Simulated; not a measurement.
Relative stability

Two relaxed structures of CH₂BOSi, doublet (PBE0-D4/def2-TZVP; forces vanish, vibrations not checked).

A:

| atom | x (Å) | y (Å) | z (Å) |
| --- | --- | --- | --- |
| B1 | 1.7070 | 0.3689 | -0.7957 |
| C2 | 0.6020 | 0.1226 | -0.0367 |
| Si3 | -1.0360 | -0.1994 | -0.3460 |
| O4 | -2.1505 | -0.4593 | 0.8196 |
| H5 | 2.7089 | 0.5888 | -1.3692 |
| H6 | -1.8313 | -0.4217 | 1.7280 |

B:

B1  (1.240, 0.273, -0.741)
C2  (0.827, 0.150, 0.613)
Si3  (-0.692, -0.133, -0.232)
O4  (-2.179, -0.432, -0.296)
H5  (1.914, 0.437, -1.698)
H6  (1.181, 0.192, 1.637)
(Å)

Program: an electronic-structure code. Basis: def2-TZVPP. Cores are frozen in the correlated methods; orbitals are unrestricted. B3LYP uses VWN-RPA correlation.

Problem. Which structure is lower at CCSD(T), and by how much? (Judge from chemistry; the value comes from the calculation.)

Solution. The calculation gives: B, by 3.26 kcal/mol (electronic energy, against the other). By their contacts, A is CH₂BOSi ([BH][C][Si][OH]) and B is CH₂BOSi ([O][Si]1[BH][CH]1).

Problem. Do the other methods give the same order? (A judgement: the text doesn't fix the answer.)

Solution. By the calculation: Not all: HF gives the other order.

| method | E(B) − E(A) (kcal/mol) |
| --- | --- |
| PBE-D4 | -7.21 |
| r2SCAN-D4 | -6.27 |
| PBE0-D4 | -5.29 |
| B3LYP-D4 | -1.70 |
| wB97M-V | -2.76 |
| HF | 5.45 |
| MP2 | -4.22 |
| CCSD | -2.53 |
| CCSD(T) | -3.26 |

No T1 diagnostic of these runs exceeds 0.025. ⟨S²⟩ of the unrestricted Hartree–Fock references: 0.77 to 0.78 (a pure state has 0.75).

Labels in which every atom is bracketed show which atoms are joined, not bond orders.

For scale, one of the runs: CCSD(T)/def2-TZVPP, 163 basis functions, launched by `dft run in.yaml --threads 2 --pin off --events-out ev --progress --plain --max-ram 4352MiB`. The run took 2.5 min on 2 CPU threads of an Intel Xeon (shared host), with 3 GiB of host memory at its peak.
